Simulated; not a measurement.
Mc, 115 electrons, occupied as [Rn] 5f14 6d10 7s2 7p2.5 7d0.5 (fractional occupations, a model configuration). All-electron calculation, scalar-relativistic Kohn-Sham, r2SCAN, spin-polarised, spherical densities, finite nucleus; open shells are filled with parallel spins first (spin-orbit coupling, left out, can overturn this in heavy ions); meta-GGA in the generalised Kohn-Sham scheme; Fermi nuclear charge, rms radius 6.1 fm (estimated from 0.836 A^(1/3) + 0.57 fm). Program: a radial shooting solver on a logarithmic mesh with Libxc functionals.

Radial electron density D(r) = 4 pi r^2 rho(r):

r (bohr)   D(r) (e/bohr)  spin D(r)
0.0005249          43.23  -0.000255
0.0007585          62.52  -0.000356
0.001096           87.52  -0.000471
0.001583           117.5  -0.000564
0.002288           149.1  -0.000554
0.003279           174.8  -0.000270
0.004738           185.9   0.000632
0.006845           175.7    0.00269
0.00989            155.7    0.00644
0.01429            160.2     0.0115
0.02065            208.6     0.0140
0.02983            243.8    0.00706
0.0431             207.3   -0.00488
0.06227            203.3    0.00644
0.08998            243.2     0.0187
0.13               177.5   -0.00289
0.1863             186.8     0.0329
0.2692             140.5   -0.00370
0.389              78.84     0.0706
0.562              73.75    -0.0256
0.812              37.09      0.192
1.173              20.58    -0.0795
1.695              9.111      0.281
2.449              3.152       1.12
3.539             0.9317      0.750
5.113             0.1719      0.168
7.329            0.03207     0.0321
10.59            0.03453     0.0345
15.3             0.03280     0.0328
22.1             0.01034     0.0103
31.94          0.0005028   0.000503

D(r) has 6 maxima, at r = 0.00478, 0.0296, 0.0871, 0.203, 0.468, 12.5 bohr, and minima at 0.0115, 0.0531, 0.148, 0.383, 8.13 bohr, inside which lie 1.76, 10.48, 30.18, 62.64, 114.57 electrons.

The calculation behind this took 0.3 s on one thread (processor not recorded).
